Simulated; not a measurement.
Kinetic energies: the exact non-interacting value of the Kohn-Sham orbitals and orbital-free approximations, as 100 (|E| - |E exact|)/|E exact|, negative where the magnitude is too small. Species: Xe3+ [Kr] 4d10 5s2 5p3; Hg18+ [Kr] 4d10 4f14 5s2. Method: non-relativistic Kohn-Sham, PBE, spin-polarised, spherical densities, point nucleus; computed with a radial shooting solver on a logarithmic mesh with Libxc functionals. Every spin shell is full or empty, so the densities are truly spherical. Functionals are evaluated on that one density, not self-consistently.

\begin{tabular}{lrr}
functional & Xe3+ & Hg18+ \\ \hline
exact (hartree) & 7229.39 & 18294.0 \\
Thomas-Fermi & -5.19 & -4.67 \\
von Weizsacker & -59.45 & -64.27 \\
TF + vW/9 & -0.68 & -0.70 \\
LC94 & +0.05 & 0.00 \\
APBEK & +0.10 & +0.02 \\
Thakkar & -0.61 & -0.80 \\
Pearson & -0.91 & -0.88 \\
LKT & +18.63 & +16.09 \\
DePristo-Kress & -0.12 & -0.22 \\
\end{tabular}

Cost: of two timed runs behind this, the shorter needed 0.32 s of wall time and the longer 0.33 s, on one thread (processor not recorded).
